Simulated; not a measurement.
# Four-centre ligand exchange

Start structure (Si3H9F, singlet), relaxed at PBE0-D4/def2-TZVP:

Si1  (-1.447, 0.093, 1.110)
F2  (-1.171, 1.502, 1.828)
H3  (-1.681, 0.360, -0.334)
H4  (-2.691, -0.476, 1.692)
Si5  (0.373, -1.343, 1.453)
H6  (0.926, 1.679, -0.760)
Si7  (0.870, 0.975, -2.066)
H8  (0.452, -1.730, 2.887)
H9  (0.164, -2.568, 0.634)
H10  (1.651, -0.699, 1.052)
H11  (2.110, 1.251, -2.834)
H12  (-0.310, 1.444, -2.834)
H13  (0.754, -0.488, -1.830)
(Å)

The step: Si₂H₅F ([F][SiH2][SiH3]) + SiH₄ → Si₃H₈ ([SiH3][SiH2][SiH3]) + HF; bonds formed: Si1–Si7, F2–H6; bonds broken: Si1–F2, H6–Si7. Computed with an electronic-structure code (basis: def2-TZVPP and def2-QZVPP); correlated methods freeze the cores. Extrapolation: Hartree–Fock as exp(−7.88 √X), correlation as X^−2.97. Energies below are by CCSD(T) at an estimated basis limit (MP2 extrapolated from triple and quadruple zeta, plus CCSD(T) − MP2 in triple zeta).

(1) What are the electronic barrier and the energy of the step, from the start structure to the end structure? (To be estimated.)

No T1 diagnostic of these runs exceeds 0.015.

## Answers

(1) The calculation gives: Barrier 67.26 kcal/mol; step energy 25.85 kcal/mol (uphill); reverse barrier, their difference, 41.42 kcal/mol. Barrier and step energy count from the start structure, the reverse barrier from the end structure.

The saddle point: One imaginary mode of 1155i cm⁻¹.
```
   pair  start (Å)  saddle (Å)  end (Å)
Si1–Si7       4.03        2.57     2.34
  F2–H6       3.34        1.21     0.93
 Si1–F2       1.61        1.99     3.34
 H6–Si7       1.48        1.80     2.76
```

Zero-point energy (harmonic, PBE0-D4): ZPE is 47.97 kcal/mol at the start and 46.68 kcal/mol at the saddle, so the barrier goes from 67.26 to 65.97 kcal/mol.

Labels in which every atom is bracketed show which atoms are joined, not bond orders.

For scale, one of the runs: CCSD(T)/def2-TZVPP, 283 basis functions, launched by `dft run in.yaml --threads 8 --pin off --events-out ev --progress --plain --max-ram 19148MiB`. Hardware: 8 CPU threads of an Arm Neoverse V2, shared host. Wall time 78 s; peak host memory 7.6 GiB.
